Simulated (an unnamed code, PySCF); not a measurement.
C₂H₆Cl₂GeO (SMILES CC[O][GeH]([Cl])[Cl]), singlet, geometry from GFN2-xTB. Base run: PySCF with CASSCF(2,2)/STO-3G.

Here is a job for PySCF.
```python
from pyscf import gto, scf, mcscf
import numpy

mol = gto.M(
    atom='''
Ge    0.39246088    0.17602107    0.57626833
Cl    1.81785001   -1.28239652    0.02562159
Cl    0.72241763    1.90333519   -0.59311540
O    -1.22114042   -0.41562916    0.31916482
C    -1.90074770   -0.77401768   -0.87765814
C    -3.39649095   -0.75749685   -0.60814896
H     0.32535069    0.42928421    2.05673639
H    -1.65483027   -0.06952645   -1.68081996
H    -1.58113425   -1.77542374   -1.18755664
H    -3.70904235    0.23979074   -0.31007226
H    -3.93600927   -1.04924397   -1.50501459
H    -3.63507717   -1.44939176    0.19505916
''',
    basis='sto-3g',
    verbose=3,
)

mf = scf.RHF(mol)
mf.kernel()
mc = mcscf.CASSCF(mf, 2, 2)
mc.fix_spin_(ss=0.0)
mc.kernel()
occ = numpy.linalg.eigvalsh(mc.fcisolver.make_rdm1(mc.ci, mc.ncas, mc.nelecas))[::-1]
ss = mc.fcisolver.spin_square(mc.ci, mc.ncas, mc.nelecas)[0]
print('natural occupations', occ.round(4), ' <S^2>', round(ss, 4))
```

Programs used: unnamed code, PySCF; a row that names a program was run with it.

Each row names what was changed in the base input (with any setting that the change needs).

```json
[
 {"change": "base", "ΔE vs base (kcal/mol)": "0.000", "natural occupations": "1.99 0.01", "<S^2> of the state": "0.00", "outcome": "converged"},
 {"change": "active space = 8 electrons, 9 orbitals", "ΔE vs base (kcal/mol)": "___", "natural occupations": "___", "<S^2> of the state": "0.00", "outcome": "converged"},
 {"change": "code = unnamed", "ΔE vs base (kcal/mol)": "-4.28", "natural occupations": "-", "<S^2> of the state": "-", "outcome": "converged"},
 {"change": "correction = SC-NEVPT2", "ΔE vs base (kcal/mol)": "-110.6", "natural occupations": "1.99 0.01", "<S^2> of the state": "0.00", "outcome": "converged"},
 {"change": "orbitals = fixed (CASCI)", "ΔE vs base (kcal/mol)": "4.56", "natural occupations": "2.00 0.00", "<S^2> of the state": "0.00", "outcome": "converged"},
 {"change": "state_average = 2 states", "ΔE vs base (kcal/mol)": "12.81", "natural occupations": "-", "<S^2> of the state": "-", "outcome": "converged"},
 {"change": "orbitals = fixed (CASCI); correction = SC-NEVPT2", "ΔE vs base (kcal/mol)": "___", "natural occupations": "2.00 0.00", "<S^2> of the state": "0.00", "outcome": "converged"},
 {"change": "active space = 2 electrons, 3 orbitals", "ΔE vs base (kcal/mol)": "-0.055", "natural occupations": "1.99 0.01 0.00", "<S^2> of the state": "0.00", "outcome": "converged"},
 {"change": "code = unnamed; correction = SC-NEVPT2, all electrons", "ΔE vs base (kcal/mol)": "___", "natural occupations": "-", "<S^2> of the state": "-", "outcome": "converged"},
 {"change": "active space = 10 electrons, 8 orbitals", "ΔE vs base (kcal/mol)": "-", "natural occupations": "-", "<S^2> of the state": "-", "outcome": "not converged"},
 {"change": "active space = 10 electrons, 9 orbitals", "ΔE vs base (kcal/mol)": "-41.00", "natural occupations": "1.99 1.99 1.98 1.97 1.97 0.03 0.03 0.02 0.02", "<S^2> of the state": "0.00", "outcome": "converged"}
]
```

### Question
Some entries are withheld; supply them.

### Answer

- active space = 8 electrons, 9 orbitals, ΔE vs base (kcal/mol): -39.53
- active space = 8 electrons, 9 orbitals, natural occupations: 1.99 1.98 1.97 1.97 0.03 0.03 0.02 0.01 0.00
- orbitals = fixed (CASCI); correction = SC-NEVPT2, ΔE vs base (kcal/mol): -109.1
- code = unnamed; correction = SC-NEVPT2, all electrons, ΔE vs base (kcal/mol): -111.3

Active orbitals are taken around the Fermi level unless the row says otherwise; CASSCF can end in different local minima, and two programs can end on different orbitals. State-averaged rows give the lowest state.
